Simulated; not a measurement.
All-electron atom: Pu32+ in [Kr] 4d10 4f14 5s2.

Calculated with a radial shooting solver on a logarithmic mesh with Libxc functionals: scalar-relativistic Kohn-Sham, exchange-only LDA, spin-polarised, spherical densities, point nucleus.

Energy parts (hartree):
| part | energy |
|---|---|
| total | -29081.6704 |
| kinetic | 34656.9821 |
| electron-nucleus | -71803.2847 |
| Hartree | 8495.6031 |
| exchange | -430.9709 |

Orbitals (lengths in bohr, moments of r in powers of bohr; <r^-3> diverges for s and p1/2):
orbital  occ.  eigenvalue (hartree)  <r^-3>       <r^4>
1s          2             -4530.960       -   1.740e-07
2s          2             -882.6960       -  0.00002356
2p          6             -733.5484   52130  0.00002196
3s          2             -249.7336       -   0.0008265
3p          6             -208.5395   12800    0.001001
3d         10             -174.2343    1396   0.0007714
4s          2             -88.68628       -     0.01597
4p          6             -75.08443    3493     0.02197
4d         10             -61.93855   353.2     0.02623
4f         14             -48.25737   81.75     0.02575
5s          2             -42.60325       -      0.1983

The highest occupied level is 5s at -1159.3 eV. Summed over all electrons, <r^2> = 5.207 bohr^2, which gives a Langevin (diamagnetic) susceptibility term of -4.12 x 10^-6 cm^3/mol. For comparison, the ionisation energy in NIST's Atomic Spectra Database is 1180 eV (theoretical). In exact Kohn-Sham theory the highest level is minus the ionisation energy; the functional's error, spin-orbit coupling or QED terms that a run lacks, the filling of open shells and the uncertainty of a tabulated value can all part the two. The density falls to 0.001 e/bohr^3 at r = 1.26 bohr.

Beside tabulated values, note that scalar-relativistic runs lack spin-orbit coupling.

The calculation behind this needed 0.24 s (wall time) on one thread (processor not recorded).
